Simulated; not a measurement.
**How basis sets differ on C2H5GeN (SMILES [CH3][GeH2][C]#N)**

C2H5GeN has 9 atoms, charge 0, and is taken as a singlet. SMILES: `[CH3][GeH2][C]#N`. Geometry: relaxed at PBE0-D4/def2-TZVP.

Each level gives the dipole moment (D). The values are calculated.

```tsv
level	kind	program	value (D)	CPU time
HF/STO-3G	Hartree–Fock	unnamed code	3.75	1 s
HF/3-21G	Hartree–Fock	unnamed code	4.09	1.5 s
HF/pcseg-1	Hartree–Fock	unnamed code	4.58	6.2 s
HF/def2-SVP	Hartree–Fock	unnamed code	4.35	5.9 s
```

All-electron rows without a relativistic Hamiltonian named are non-relativistic. The values span 3.75 to 4.58 D. Sets without polarisation functions give poor dipoles. CPU times are rough (shared hosts, several kinds of processor): they show what a rung costs within a factor of a few.

Hardware for the timed runs behind this: one thread of Arm Neoverse V2. The machines were shared with other jobs. The program was a development build.
